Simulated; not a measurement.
# Nudged elastic band run: CHClFSi, charge -1

input.yaml

```yaml
crystal:
  periodic: [false, false, false]
  atoms:
    - { symbol: C, position_ang: [-0.595044, -0.113041, 1.271058] }
    - { symbol: Si, position_ang: [0.072622, 0.032454, -0.271271] }
    - { symbol: F, position_ang: [1.51998, -0.051462, -1.099381] }
    - { symbol: Cl, position_ang: [-1.161464, 0.481953, -1.947798] }
    - { symbol: H, position_ang: [0.163886, -0.349904, 2.047402] }
total_charge: -1
basis:
  gaussian: { orbitals: def2-SVP }
hamiltonian:
  xc: pbe0
neb:
  order_check: false
  images: 5
  f_tol: 0.03
  max_iterations: 60
  final_atoms:
    - { symbol: C, position_ang: [0.28354739, -0.2656249, 1.4086567] }
    - { symbol: Si, position_ang: [0.18312177, 0.01292133, -0.25238732] }
    - { symbol: F, position_ang: [1.50292346, -0.02543126, -1.24561276] }
    - { symbol: Cl, position_ang: [-1.26369662, 0.47641507, -1.81822181] }
    - { symbol: H, position_ang: [-0.705916, -0.19828024, 1.9075752] }
  initial_path:
    images:
      - { positions_ang: [[-0.595044, -0.113041, 1.271058], [0.072622, 0.032454, -0.271271], [1.51998, -0.051462, -1.099381], [-1.161464, 0.481953, -1.947798], [0.163886, -0.349904, 2.047402]] }
      - { positions_ang: [[-0.51638364, -0.28374278, 1.26963665], [0.13902493, -0.04003063, -0.26987359], [1.52933427, -0.05486998, -1.18492318], [-1.16075522, 0.54543937, -1.84801329], [0.00875967, -0.16679599, 2.03318342]] }
      - { positions_ang: [[-0.43772328, -0.45444456, 1.2682153], [0.20542786, -0.11251525, -0.26847619], [1.53868853, -0.05827797, -1.27046537], [-1.16004644, 0.60892574, -1.74822858], [-0.14636667, 0.01631203, 2.01896483]] }
      - { positions_ang: [[-0.35906293, -0.62514633, 1.26679395], [0.27183079, -0.18499988, -0.26707878], [1.5480428, -0.06168595, -1.35600755], [-1.15933766, 0.67241212, -1.64844387], [-0.301493, 0.19942004, 2.00474625]] }
      - { positions_ang: [[-0.14485949, -0.50530585, 1.31408153], [0.24226112, -0.11902614, -0.26218163], [1.53300302, -0.04960105, -1.31920929], [-1.19412398, 0.60707977, -1.70503652], [-0.43630067, 0.06685328, 1.9723559]] }
      - { positions_ang: [[0.06934395, -0.38546538, 1.36136911], [0.21269144, -0.0530524, -0.25728447], [1.51796324, -0.03751616, -1.28241102], [-1.2289103, 0.54174742, -1.76162916], [-0.57110833, -0.06571348, 1.93996555]] }
      - { positions_ang: [[0.28354739, -0.2656249, 1.4086567], [0.18312177, 0.01292133, -0.25238732], [1.50292346, -0.02543126, -1.24561276], [-1.26369662, 0.47641507, -1.81822181], [-0.705916, -0.19828024, 1.9075752]] }
```

Run as:

```bash
$ dft run input.yaml --threads 1 --pin off --max-ram 2048MiB --backend cpu --events-out ev --progress --plain --runs-dir out
```

Output, in part (warnings, iteration lines, the closing report on the highest movable image, with atoms numbered from 0):

```
NEB end point (image 0): max|allowed force component| = 1.279e-2 eV/Å (the criterion of neb.relax_end_points is 1.000e-2)
NEB end point (image 6): max|allowed force component| = 8.562e-3 eV/Å (the criterion of neb.relax_end_points is 1.000e-2)
NEB iter   1: max|band force component| = 9.329e0 eV/Å  barrier→ = 1.4720 eV  barrier← = 1.5374 eV  Δτ_max = 0.1973 Å  (193 SCF iters)
NEB iter   2: max|band force component| = 1.520e0 eV/Å  barrier→ = 0.6363 eV  barrier← = 0.7016 eV  Δτ_max = 0.2000 Å  (164 SCF iters)
NEB iter   3: max|band force component| = 9.931e-1 eV/Å  barrier→ = 0.4328 eV  barrier← = 0.4981 eV  Δτ_max = 0.1169 Å  (164 SCF iters)
NEB iter   4: max|band force component| = 8.308e-1 eV/Å  barrier→ = 0.3330 eV  barrier← = 0.3984 eV  Δτ_max = 0.0699 Å  (164 SCF iters)
NEB iter   5: max|band force component| = 5.784e-1 eV/Å  barrier→ = 0.2867 eV  barrier← = 0.3520 eV  Δτ_max = 0.0979 Å  (161 SCF iters)
NEB iter   6: max|band force component| = 5.561e-1 eV/Å  barrier→ = 0.2678 eV  barrier← = 0.3331 eV  Δτ_max = 0.0454 Å  (157 SCF iters)
NEB iter   7: max|band force component| = 3.915e-1 eV/Å  barrier→ = 0.2598 eV  barrier← = 0.3251 eV  CI = image 3  Δτ_max = 0.0475 Å  (153 SCF iters)
NEB iter   8: max|band force component| = 3.093e-1 eV/Å  barrier→ = 0.2598 eV  barrier← = 0.3251 eV  CI = image 3  Δτ_max = 0.0159 Å  (157 SCF iters)
NEB iter   9: max|band force component| = 8.357e-2 eV/Å  barrier→ = 0.2586 eV  barrier← = 0.3240 eV  CI = image 3  Δτ_max = 0.0076 Å  (152 SCF iters)
NEB iter  10: max|band force component| = 5.076e-2 eV/Å  barrier→ = 0.2584 eV  barrier← = 0.3237 eV  CI = image 3  Δτ_max = 0.0035 Å  (131 SCF iters)
NEB iter  11: max|band force component| = 2.541e-2 eV/Å  barrier→ = 0.2583 eV  barrier← = 0.3236 eV  CI = image 3  Δτ_max = 0.0000 Å  (271 SCF iters)
Total energy: -24149.94081326 eV, -887.4939554696 hartree
Atom 0 at    -0.203825    -0.305664     1.219336 Å, force     0.002021     0.008253    -0.006720 eV/Å
Atom 1 at     0.177641     0.162435    -0.290084 Å, force     0.018954    -0.011877    -0.011232 eV/Å
Atom 2 at     1.447436    -0.236094    -1.287551 Å, force    -0.022302     0.007624     0.016194 eV/Å
Atom 3 at    -1.153731     0.580103    -1.937907 Å, force     0.001482    -0.000343    -0.000125 eV/Å
Atom 4 at    -0.267540    -0.200781     2.296217 Å, force    -0.000155    -0.003658     0.001882 eV/Å
Dipole moment:     0.004459     0.217483    -0.669729 e Å
```

The forces met the threshold. A vibrational analysis at the climbing image gives one clearly imaginary mode, 435i cm⁻¹: a first-order saddle point. Limits of this set-up: an anion without diffuse functions, the dipole of an ion depends on the origin.

Final band (atoms are numbered from 1 in the order of the input):

```json
{"image": "0", "path coordinate (Å)": "0.00", "energy (eV)": "0.000", "dihedral H5–C1–Si2–Cl4 (°)": "180"}
{"image": "1", "path coordinate (Å)": "0.26", "energy (eV)": "0.044", "dihedral H5–C1–Si2–Cl4 (°)": "-177"}
{"image": "2", "path coordinate (Å)": "0.52", "energy (eV)": "0.174", "dihedral H5–C1–Si2–Cl4 (°)": "-161"}
{"image": "3", "path coordinate (Å)": "0.79", "energy (eV)": "0.258", "dihedral H5–C1–Si2–Cl4 (°)": "-115"}
{"image": "4", "path coordinate (Å)": "1.08", "energy (eV)": "0.149", "dihedral H5–C1–Si2–Cl4 (°)": "-55"}
{"image": "5", "path coordinate (Å)": "1.37", "energy (eV)": "-0.015", "dihedral H5–C1–Si2–Cl4 (°)": "-19"}
{"image": "6", "path coordinate (Å)": "1.67", "energy (eV)": "-0.065", "dihedral H5–C1–Si2–Cl4 (°)": "0"}
```

Run time: 2.1 min on 1 thread of Arm Neoverse V2 (shared host), peak memory 0.12 GiB.
